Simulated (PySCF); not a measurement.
## Oscillator strengths, rates and cross-sections

C4H4F3P.
SMILES: `C=C/P=C\C(F)(F)F`

Method used: TDDFT wB97X-D/def2-SVPD, vertical, gas phase, core orbitals frozen in the response (PySCF). Geometry: GFN2-xTB, one conformer, isolated molecule. Torsions of this conformer, `[CH2:1]=[CH:2]/[P:3]=[CH:4]\[C:5]([F:6])([F:7])[F:8]`: C1–C2–P3–C4 -79°, P3–C4–C5–F6 71°.

For one non-degenerate pair of states in vacuum, A = 0.6670 f ν̃² s⁻¹ with ν̃ in cm⁻¹, τ = 1/A, |μ|² = 3f / (2ΔE) in atomic units, and the integrated cross-section is ∫σ dE = 109.76 f Mb·eV.

Only emission to the ground state at the vertical energy is counted.

Energies and rates of the computed singlets with f of 0.002 or more:

| state | ν̃ (cm⁻¹) | A (s⁻¹) |
| --- | --- | --- |
| S1 | 33300 | 9.80×10⁶ |
| S2 | 42270 | 2.92×10⁷ |
| S3 | 44710 | 2.69×10⁸ |
| S4 | 52050 | 2.52×10⁸ |
| S5 | 53830 | 6.74×10⁶ |
| S6 | 54500 | 1.27×10⁷ |
| S7 | 59960 | 4.64×10⁸ |
| S8 | 61750 | 3.47×10⁷ |

Task: Which f and |μ| stand behind these rates?

Result: f = A / (0.6670 ν̃²), and |μ| follows from f:

| state | f | \|μ\| (D) | τ | main configurations (H = HOMO, L = LUMO) |
| --- | --- | --- | --- | --- |
| S1 | 0.013 | 0.92 | 100 ns | H→L (92%) |
| S2 | 0.025 | 1.11 | 34 ns | H-2→L (79%), H-1→L (14%) |
| S3 | 0.202 | 3.10 | 3.7 ns | H-1→L (77%), H-2→L (16%) |
| S4 | 0.140 | 2.39 | 4 ns | H→L+1 (79%), H-2→L+1 (14%) |
| S5 | 0.0035 | 0.37 | 150 ns | H-1→L+1 (93%) |
| S6 | 0.0064 | 0.50 | 79 ns | H-3→L (87%) |
| S7 | 0.194 | 2.62 | 2.2 ns | H-2→L+1 (71%), H→L+1 (13%) |
| S8 | 0.014 | 0.69 | 29 ns | H→L+2 (69%), H→L+3 (17%) |

Task: What is the integrated cross-section of all computed states together?

Result: Σf = 0.596 over S1 to S8, so 109.76 × Σf ≈ 65.5 Mb·eV.

Task: How much energy does a mole of photons resonant with S7 carry?

Result: 7.434 eV × 96.485 = 717 kJ/mol (171 kcal/mol).

Task: Suppose S1 emitted 0.3 eV lower with the same transition dipole. How would A change?

Result: At fixed |μ|, A goes as the cube of the energy: (3.83/4.13)³ = 0.80, which makes τ about 130 ns.

Time: 37 s of wall time; peak memory 0.86 GiB. Hardware: one thread, Arm Neoverse V1 (aarch64), shared host with 32 logical CPUs at a one-minute load of 15.
